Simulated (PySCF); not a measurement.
CF2I, charge +1, singlet, geometry from GFN2-xTB (a state made from the parent by changing its charge) (core potentials on I), with bond 1-2 at 1.8 times its length. Base run: CASSCF(4,5)/def2-SVP (PySCF).

PySCF was given this input:
```python
from pyscf import gto, scf, mcscf
import numpy

mol = gto.M(
    atom='''
F    -2.52100868   -1.81942402   -0.00569546
C    -1.22784676    0.04332652   -0.00785866
F    -1.87146948    1.12624988   -0.01777801
I     0.78729691   -0.02778102    0.00503898
''',
    basis='def2-svp',
    ecp={'I': 'def2-svp'},
    charge=1,
    verbose=4,
)

mf = scf.RHF(mol)
mf.kernel()
mc = mcscf.CASSCF(mf, 5, 4)
mc.fix_spin_(ss=0.0)
mc.kernel()
occ = numpy.linalg.eigvalsh(mc.fcisolver.make_rdm1(mc.ci, mc.ncas, mc.nelecas))[::-1]
ss = mc.fcisolver.spin_square(mc.ci, mc.ncas, mc.nelecas)[0]
print('natural occupations', occ.round(4), ' <S^2>', round(ss, 4))
```

Each row names what was changed in the base input (with any setting that the change needs).

```tsv
change	ΔE vs base (mEh)	natural occupations	<S^2> of the state	core-seconds (rough)
base	0.000	1.94 1.51 0.48 0.06 0.01	0.00	10
active space = 10 electrons, 9 orbitals	-51.387	2.00 1.98 1.95 1.93 1.52 0.49 0.08 0.05 0.01	0.00	20
correction = SC-NEVPT2	-559.6	1.94 1.51 0.48 0.06 0.01	0.00	9
active space = 6 electrons, 7 orbitals	-40.858	1.95 1.93 1.52 0.48 0.08 0.04 0.00	0.00	10
conv_tol = 1e-5	0.001	1.94 1.51 0.48 0.06 0.01	0.00	8
state_average = 2 states	4.992	-	-	20
start = MP2 natural orbitals	-6.255	1.96 1.52 0.48 0.04 0.01	0.00	20
active space = 8 electrons, 8 orbitals	-50.733	1.98 1.95 1.93 1.52 0.49 0.08 0.05 0.01	0.00	20
fix_spin_ = off	0.000	1.94 1.51 0.48 0.06 0.01	0.00	10
active space = 2 electrons, 2 orbitals	17.247	1.52 0.48	0.00	6
orbitals = fixed (CASCI); correction = SC-NEVPT2	-555.1	1.97 1.92 0.08 0.03 0.00	0.00	2
```

Active orbitals are taken around the Fermi level unless the row says otherwise; CASSCF can end in different local minima, and two programs can end on different orbitals. State-averaged rows give the lowest state.
